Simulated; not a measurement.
CH₈ClNOSi₂ (`CO[Si](N)([SiH3])Cl`), charge 0, multiplicity 1.

**Question.** Give a relaxed structure at PBE0-D4/def2-TZVP. (Estimate.)

**Answer.** Computed: 
Z-matrix (Å, degrees):
```
C
O 1 1.414
H 1 1.094 2 111.3
H 1 1.094 2 110.5 3 -121.1
H 1 1.091 2 108.0 3 119.8
Si 2 1.630 1 124.8 3 44.9
Si 6 2.332 2 104.8 1 178.6
N 6 1.706 2 111.5 1 -53.6
Cl 6 2.071 2 110.8 1 60.9
H 7 1.488 6 109.2 2 -174.7
H 7 1.486 6 111.3 2 -54.1
H 7 1.490 6 109.8 2 66.6
H 8 1.006 6 121.0 2 137.8
H 8 1.007 6 121.8 2 -68.1
```
This is one stationary point; other conformers may exist.

Wall-clock time of a run on this molecule (14 atoms): PBE0-D4/def2-TZVP relaxation, 84 s. It ran on one NVIDIA H100 GPU, with 2 threads of AMD EPYC 7R13. The host and GPU were shared, and the program was a development build.
